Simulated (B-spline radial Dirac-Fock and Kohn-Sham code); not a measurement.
## EELS cross sections of the Md N7 (4f7/2) edge

System: atomic mendelevium, configuration 1s2 2s2 2p6 3s2 3p6 3d10 4s2 4p6 4d10 4f14 5s2 5p6 5d10 5f13 6s2 6p6 7s2. Calculated with a radial finite-basis atomic code, using the first Born approximation with generalised oscillator strengths from a Dirac-Hartree-Slater potential (longitudinal and transverse terms; continuum final states only, so no white lines or fine structure). The edge is taken at 606.3 eV (orbital energy of the model).

Input of the calculation (task.json; shells as n, l, electrons):

```json
{"items": [{
  "Z": 101,
  "q": 0,
  "cfg": [[1, 0, 2], [2, 0, 2], [2, 1, 6], [3, 0, 2], [3, 1, 6], [3, 2, 10], [4, 0, 2], [4, 1, 6], [4, 2, 10], [4, 3, 14], [5, 0, 2], [5, 1, 6], [5, 2, 10], [5, 3, 13], [6, 0, 2], [6, 1, 6], [7, 0, 2]],
  "A": 258,
  "rrms": 5.8921,
  "do": "eels",
  "beams": [[60, 5], [60, 10], [60, 20], [80, 20], [100, 5], [100, 10], [100, 50], [100, 100], [120, 100], [200, 5], [200, 10], [200, 100], [300, 10], [300, 20]]
}]}
```

Run with: `python xray2_run.py task.json out`

Generalised oscillator strength df/dE of the whole subshell in 10⁻³ per eV, against momentum transfer:

```
q (1/a₀)  10 eV above  80 eV above  150 eV above  250 eV above
  0.0400        0.546         4.47          18.0          18.0
  0.0695        0.546         4.47          18.0          18.0
   0.121        0.547         4.47          18.0          18.0
   0.210        0.549         4.46          18.0          18.0
   0.365        0.555         4.45          17.9          17.9
   0.634        0.575         4.40          17.6          17.7
    1.10        0.628         4.25          16.7          17.0
    1.91        0.748         3.86          14.4          15.2
    3.33        0.867         3.09          9.45          10.9
    5.78        0.632         1.76          3.49          4.41
    10.0        0.239        0.416         0.621         0.758
    17.5       0.0318       0.0549        0.0821         0.104
    30.3      0.00342      0.00595       0.00710       0.00837
```

As q goes to zero the values tend to the optical oscillator strength. At 250 eV above the edge the largest value on this grid is at q = 0.0400 per a₀; a free electron at rest would take up the loss of 856 eV at q = 7.93 per a₀, where the Bethe ridge forms once the loss is well above the edge energy.
